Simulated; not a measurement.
Coupled-cluster diagnostics for InMe2(NMe2) (C₄H₁₂InN).

Geometry of the singlet (B3LYP-D4/def2-SVP):

```xyz
18

C     0.655    0.243    2.664
C    -2.631    0.677    0.465
C     1.950   -0.569   -0.851
C    -0.035   -0.321   -2.181
In   -0.527    0.247    0.834
N     0.543   -0.251   -0.861
H     1.727    0.188    2.427
H     0.383   -0.627    3.282
H     0.462    1.156    3.248
H    -3.266    0.066    1.124
H    -2.890    0.462   -0.582
H    -2.837    1.738    0.672
H     2.153   -1.597   -1.225
H     2.368   -0.505    0.166
H     2.543    0.117   -1.495
H    -1.109   -0.075   -2.161
H     0.450    0.384   -2.893
H     0.063   -1.333   -2.632
```

In the def2 sets In takes a core potential; there is no spin–orbit coupling. Correlated methods freeze 9 core orbitals; core or outer-core shells of In are correlated, in sets that lack core-valence functions. Another isomer (singlet) lies 0.35 eV lower at PBE0-D4/def2-TZVP; other spin states weren't run for this one.

Question: Estimate the CCSD(T) correlation energy, the shares of MP2 and (T), T1 and the reference's ⟨S²⟩ for: charge 0, singlet, own geometry in def2-SVP; and the rough time on 4 threads of Arm Neoverse V2 on a shared host.

Answer: 
| state | basis | correlation (eV) | MP2 share (%) | (T) share (%) | T1 | ⟨S²⟩ (pure) | wall time |
| --- | --- | --- | --- | --- | --- | --- | --- |
| charge 0, singlet, own geometry | def2-SVP | -26.050 | 89.0 | 3.1 | 0.014 | 0.00 (0.00) | 58 s |
Customary marks for T1 are 0.02 (closed shells), 0.045 (open shells) and about 0.05 (3d metals). T1 stays under 0.02 throughout.
